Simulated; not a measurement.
The numbers below are computed, except where a source is named.
Bh V, configuration [Rn] 5f14 6d2 7p1 (not the ground configuration).

Level of theory: scalar-relativistic Kohn-Sham, exchange-only B88, spin-unpolarised, spherical densities, point nucleus (a radial shooting solver on a logarithmic mesh with Libxc functionals).

Energy parts (eV):
| part | energy |
|---|---|
| total | -1130935.42 |
| kinetic | 1460039.55 |
| electron-nucleus | -2977574.89 |
| Hartree | 403486.24 |
| exchange | -16886.31 |

Orbitals (lengths in bohr, moments of r in powers of bohr; r(90%) holds 90 % of the orbital's charge):
\begin{tabular}{lrrrrrr}
orbital & occ. & eigenvalue (eV) & r(90%) & <r^4> & <r> & <r^2> \\ \hline
1s & 2 & -170853.4 & 0.0201 & 8.162e-08 & 0.01062 & 0.0001632 \\
2s & 2 & -34053.85 & 0.0704 & 0.00001027 & 0.04463 & 0.002391 \\
2p & 6 & -26253.94 & 0.0725 & 0.00001161 & 0.04412 & 0.002397 \\
3s & 2 & -9031.688 & 0.171 & 0.0003641 & 0.1161 & 0.01549 \\
3p & 6 & -6939.363 & 0.187 & 0.0005120 & 0.1247 & 0.01808 \\
3d & 10 & -5572.749 & 0.177 & 0.0004076 & 0.1146 & 0.01533 \\
4s & 2 & -2538.553 & 0.355 & 0.006890 & 0.2482 & 0.06955 \\
4p & 6 & -1861.743 & 0.397 & 0.01077 & 0.2758 & 0.08632 \\
4d & 10 & -1341.094 & 0.419 & 0.01312 & 0.2847 & 0.09309 \\
4f & 14 & -839.1395 & 0.415 & 0.01240 & 0.2720 & 0.08549 \\
5s & 2 & -656.7018 & 0.696 & 0.1043 & 0.4951 & 0.2740 \\
5p & 6 & -435.2469 & 0.807 & 0.1872 & 0.5696 & 0.3641 \\
5d & 10 & -250.3515 & 0.938 & 0.3373 & 0.6490 & 0.4774 \\
5f & 14 & -80.8711 & 1.27 & 1.132 & 0.8252 & 0.8006 \\
6s & 2 & -142.9946 & 1.47 & 2.077 & 1.044 & 1.214 \\
6p & 6 & -87.4351 & 1.86 & 5.185 & 1.302 & 1.895 \\
6d & 2 & -44.1702 & 2.62 & 20.12 & 1.793 & 3.630 \\
6f & 0 & -18.4781 & 4.93 & 244.5 & 3.354 & 12.68 \\
7s & 0 & -42.5639 & 3.28 & 50.75 & 2.335 & 6.042 \\
7p & 1 & -30.1399 & 4.15 & 129.8 & 2.956 & 9.680 \\
\end{tabular}

The highest occupied level is 7p at -30.140 eV. The configuration is held as typed, so some empty levels lie below it. Summed over all electrons, <r^2> = 52.55 bohr^2, which gives a Langevin (diamagnetic) susceptibility term of -41.6 x 10^-6 cm^3/mol.

Cost: the run behind this took 0.25 s (wall time) on one thread (processor not recorded).
